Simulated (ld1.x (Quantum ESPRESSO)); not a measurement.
# LDA (PZ) TM semilocal dataset for uranium, scalar-relativistic all-electron reference.

U (Z = 92), norm-conserving Troullier–Martins (semilocal form), made with ld1.x (Quantum ESPRESSO) 7.5 (LDA (PZ), scalar-relativistic). Core [Rn], reference 5f3 6d1 7s0 7p0 (charge +2). Waves: 7s (bound, empty): rc 3.45 bohr; 6d (bound): rc 3.10 bohr; 5f (bound): rc 1.75 bohr; 7p (bound, empty): rc 4.15 bohr. Local part: the p channel. Core correction: none.

All-electron outer shells of the reference configuration (LDA (PZ), scalar-relativistic, ld1.x):

```tsv
shell	level (eV)	outermost node (bohr)	outermost maximum (bohr)
6s	-61.28	0.78	1.35
6p	-36.49	0.89	1.61
5f	-16.58	0.44	1.07
7s	-15.16	1.73	3.17
6d	-14.41	1.07	2.29
7p	-10.17	2.15	4.07
```

(1) Estimate the cutoffs (Ry, on a coarse ladder) from which the occupation-weighted sum of valence levels, in a spherical-Bessel basis at the reference potential, stays within 10 and 1 mRy of its value at 400 Ry.

(2) Which valence shell sets the plane-wave cutoff?

(3) Tests: 5f3 6d1 7s2 7p0; 5f3 6d1 7s1 7p0; 5f3 6d0 7s0 7p0; 5f2 6d1 7s2 7p0; 5f2 6d2 7s1 7p0; 5f3 6d1 7s0 7p1; 5f4 6d0 7s1 7p0. Which has the largest error in its energy relative to the reference configuration, and how large is it?

## Answers

(1) 90 Ry and 100 Ry.

(2) 5f: its level needs 100 Ry to come within 1 mRy, against 10 Ry for 6d.

(3) 5f3 6d1 7s2 7p0, with +228 meV (all-electron minus pseudo) on -19.28 eV.

Run time: the calculation behind this took 2.5 s of wall time on one thread (processor not recorded).
